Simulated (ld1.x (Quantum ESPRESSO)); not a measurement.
# rhenium (Re) ultrasoft: all-electron and pseudo phase curves

* Element: Re
* Generator: ld1.x (Quantum ESPRESSO) 7.5
* Type: ultrasoft
* Functional: PBEsol
* Relativity: scalar-relativistic
* Frozen core: [Kr] 4d10 4f14
* Valence charge: 15
* Reference configuration: 5s2 5p6 5d5 6s2 6p0
* Partial waves: 5s (bound): rcut 1.85, rcutus 2.15 bohr; 6s (bound): rcut 1.85, rcutus 2.15 bohr; 5p (bound): rcut 1.60, rcutus 2.20 bohr; 6p (bound, empty): rcut 1.60, rcutus 2.20 bohr; 5d (bound): rcut 1.85, rcutus 2.50 bohr; 5d channel at 1.2 Ry: rcut 1.85, rcutus 2.50 bohr
* Local potential: all-electron potential smoothed inside 2.40 bohr (lloc = -1)
* Core correction: none
* Augmentation charge: PSQ, inside the norm-conserving radii

The phase is arctan(r·u′/u) with u = r·R(r), unwrapped; energies in Ry, scanned from -8 to 5 Ry. A pole is an energy at which the radial function vanishes at the test radius. The pseudo phase is shifted by a multiple of π to meet the all-electron one at the reference energy, and phase errors are pseudo minus all-electron; the curves can meet again beyond the range given. Levels narrower than the energy grid can be missing from the lists of poles.

**Question.** For each channel, where are the poles, and over which energies does the pseudopotential scatter like the atom?

**Answer.**

```tsv
channel	radius (bohr)	reference energy (Ry)	poles, all-electron	poles, pseudo	unbroken range about the reference energy with phases within 0.05 rad	phase error 1 Ry above the reference energy (rad)
s	2.69	-0.44	-6.24, 1.79	-6.24, 1.64	below 2.6	-0.006
p	2.69	-0.09	-3.40, 3.42	-3.40, 3.15	below 4.2	-0.011
d	2.69	-0.40	0.09	0.09	below 2.5	-0.000
```

Phases in the p channel:

```tsv
E (Ry)	all-electron	pseudo
-8.00	1.432	1.432
-7.52	1.427	1.427
-7.04	1.421	1.421
-6.56	1.415	1.415
-6.08	1.407	1.407
-5.60	1.398	1.398
-5.12	1.387	1.387
-4.64	1.371	1.371
-4.16	1.345	1.345
-3.68	1.229	1.229
-3.20	-1.712	-1.712
-2.72	-1.778	-1.779
-2.24	-1.816	-1.817
-1.76	-1.857	-1.858
-1.28	-1.913	-1.913
-0.80	-2.001	-2.001
-0.32	-2.166	-2.166
0.16	-2.560	-2.560
0.64	-3.470	-3.478
1.12	-4.163	-4.174
1.60	-4.430	-4.441
2.08	-4.555	-4.568
2.56	-4.629	-4.645
3.04	-4.680	-4.701
3.52	-4.720	-4.748
4.00	-4.754	-4.795
4.48	-4.786	-4.853
4.96	-4.821	-4.941
```

Timing: the calculation behind this took 2.2 s on one thread (processor not recorded).
